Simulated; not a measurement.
Computed with an electronic-structure code on PBE0-D4/def2-TZVP structures; ΔE is electronic, products minus reactants. CCSD(T)/CBS adds triple-zeta CCSD(T) − MP2 to the extrapolated MP2 energy (def2 sets, frozen cores). Functionals use def2-TZVPP. B3LYP here is the variant with VWN-RPA as its local correlation; programs differ in this. HSE06 is defined as in plane-wave codes. Elements past krypton have def2 core potentials. For In outer-core shells are correlated without core-valence functions, which leaves a few kJ/mol of doubt a bond. Each species was taken in one conformer, which may not be the lowest.

Reaction (formal exchange of groups at the In–O bond): `C[O][In]([SH])[O]C` + `O=COCS` → `C[O][In]([SH])[SH]` + `COCOC=O`

```json
{"level": "LDA (SPW92)", "ΔE (kJ/mol)": "-89.4", "difference from CCSD(T)/CBS": "-14.8"}
{"level": "revPBE-D4", "ΔE (kJ/mol)": "-73.1", "difference from CCSD(T)/CBS": "1.5"}
{"level": "r2SCAN-D4", "ΔE (kJ/mol)": "-82.5", "difference from CCSD(T)/CBS": "-7.9"}
{"level": "B97M-V", "ΔE (kJ/mol)": "-82.4", "difference from CCSD(T)/CBS": "-7.8"}
{"level": "PBE0-D4", "ΔE (kJ/mol)": "-85.7", "difference from CCSD(T)/CBS": "-11.1"}
{"level": "B3LYP-D4", "ΔE (kJ/mol)": "-79.4", "difference from CCSD(T)/CBS": "-4.8"}
{"level": "r2SCANh-D4", "ΔE (kJ/mol)": "-85.4", "difference from CCSD(T)/CBS": "-10.8"}
{"level": "r2SCAN0-D4", "ΔE (kJ/mol)": "-89.2", "difference from CCSD(T)/CBS": "-14.6"}
{"level": "HSE06-D4", "ΔE (kJ/mol)": "-85.9", "difference from CCSD(T)/CBS": "-11.3"}
{"level": "BHLYP-D4", "ΔE (kJ/mol)": "-88.3", "difference from CCSD(T)/CBS": "-13.7"}
{"level": "CAM-B3LYP-D4", "ΔE (kJ/mol)": "-81.0", "difference from CCSD(T)/CBS": "-6.4"}
{"level": "ωB97M-V", "ΔE (kJ/mol)": "-82.0", "difference from CCSD(T)/CBS": "-7.4"}
{"level": "B2PLYP", "ΔE (kJ/mol)": "-77.7", "difference from CCSD(T)/CBS": "-3.1"}
{"level": "PBE-QIDH", "ΔE (kJ/mol)": "-85.6", "difference from CCSD(T)/CBS": "-11.0"}
{"level": "PBE", "ΔE (kJ/mol)": "-77.2", "difference from CCSD(T)/CBS": "-2.6"}
{"level": "revPBE", "ΔE (kJ/mol)": "-73.3", "difference from CCSD(T)/CBS": "1.3"}
{"level": "BLYP", "ΔE (kJ/mol)": "-71.4", "difference from CCSD(T)/CBS": "3.2"}
{"level": "r2SCAN", "ΔE (kJ/mol)": "-82.5", "difference from CCSD(T)/CBS": "-7.9"}
{"level": "PBE0", "ΔE (kJ/mol)": "-85.6", "difference from CCSD(T)/CBS": "-11.0"}
{"level": "B3LYP", "ΔE (kJ/mol)": "-79.5", "difference from CCSD(T)/CBS": "-4.9"}
{"level": "r2SCANh", "ΔE (kJ/mol)": "-85.3", "difference from CCSD(T)/CBS": "-10.7"}
{"level": "r2SCAN0", "ΔE (kJ/mol)": "-89.2", "difference from CCSD(T)/CBS": "-14.6"}
{"level": "HSE06", "ΔE (kJ/mol)": "-85.8", "difference from CCSD(T)/CBS": "-11.2"}
{"level": "BHLYP", "ΔE (kJ/mol)": "-87.9", "difference from CCSD(T)/CBS": "-13.3"}
{"level": "CAM-B3LYP", "ΔE (kJ/mol)": "-80.9", "difference from CCSD(T)/CBS": "-6.3"}
{"level": "LC-ωPBE", "ΔE (kJ/mol)": "-78.1", "difference from CCSD(T)/CBS": "-3.5"}
{"level": "RPA@PBE/def2-TZVPP", "ΔE (kJ/mol)": "-75.6", "difference from CCSD(T)/CBS": "-1.0"}
{"level": "HF/def2-SVP", "ΔE (kJ/mol)": "-110.4", "difference from CCSD(T)/CBS": "-35.8"}
{"level": "MP2/def2-SVP", "ΔE (kJ/mol)": "-85.0", "difference from CCSD(T)/CBS": "-10.4"}
{"level": "CCSD(T)/def2-SVP", "ΔE (kJ/mol)": "-89.8", "difference from CCSD(T)/CBS": "-15.2"}
{"level": "HF/def2-TZVPP", "ΔE (kJ/mol)": "-95.0", "difference from CCSD(T)/CBS": "-20.4"}
{"level": "MP2/def2-TZVPP", "ΔE (kJ/mol)": "-78.2", "difference from CCSD(T)/CBS": "-3.6"}
{"level": "SCS-MP2/def2-TZVPP", "ΔE (kJ/mol)": "-76.4", "difference from CCSD(T)/CBS": "-1.8"}
{"level": "CCSD(T)/def2-TZVPP", "ΔE (kJ/mol)": "-80.0", "difference from CCSD(T)/CBS": "-5.4"}
{"level": "HF/def2-QZVPP", "ΔE (kJ/mol)": "-92.9", "difference from CCSD(T)/CBS": "-18.3"}
{"level": "MP2/def2-QZVPP", "ΔE (kJ/mol)": "-74.4", "difference from CCSD(T)/CBS": "0.2"}
{"level": "SCS-MP2/def2-QZVPP", "ΔE (kJ/mol)": "-72.8", "difference from CCSD(T)/CBS": "1.8"}
{"level": "HF/CBS(def2)", "ΔE (kJ/mol)": "-92.6", "difference from CCSD(T)/CBS": "-18.0"}
{"level": "MP2/CBS(def2)", "ΔE (kJ/mol)": "-72.9", "difference from CCSD(T)/CBS": "1.7"}
{"level": "CCSD/CBS(def2)", "ΔE (kJ/mol)": "-76.7", "difference from CCSD(T)/CBS": "-2.1"}
{"level": "CCSD(T)/CBS", "ΔE (kJ/mol)": "-74.6", "difference from CCSD(T)/CBS": "0"}
```

Largest T1 diagnostic among the species: 0.016.

From PBE to PBE0 (25 % exact exchange), in def2-TZVPP and without D4, ΔE moves by −8.4 kJ/mol. In def2-TZVPP, CCSD(T) changes the Hartree–Fock value by +15.0 kJ/mol (the triples alone add +2.1 kJ/mol) and MP2 changes it by +16.8 kJ/mol.

CCSD(T)/CBS has its own doubt, a few kJ/mol and more with outer-core shells, so smaller differences from it don't rank the levels.

Wall-clock times of runs on species here (9 to 13 atoms): revPBE-D4/def2-TZVPP single point (4 runs), 2.3 to 2.9 s each on 2 to 4 threads, plus one NVIDIA H100 GPU for one of the runs; PBE0-D4/def2-TZVPP single point (4 runs), 2.6 to 4.5 s each on 2 to 4 threads, plus one NVIDIA H100 GPU for one of the runs; r2SCAN-D4/def2-TZVPP single point (4 runs), 3.6 to 7.5 s each on 2 to 4 threads, plus one NVIDIA H100 GPU for one of the runs; B3LYP-D4/def2-TZVPP single point (4 runs), 2.8 to 7 s each on 2 to 4 threads, plus one NVIDIA H100 GPU for one of the runs; MP2/def2-QZVPP single point (4 runs), 4.4 to 35 s each on 2 to 4 threads, plus one NVIDIA H100 GPU for one of the runs; CCSD(T)/def2-TZVPP single point (4 runs), 7.5 s to 6.3 min each on 2 to 4 threads, plus one NVIDIA H100 GPU for one of the runs. They ran on AMD EPYC 7R13 or Arm Neoverse V1 (where recorded). Some hosts and some GPUs were shared, and the program was a development build.
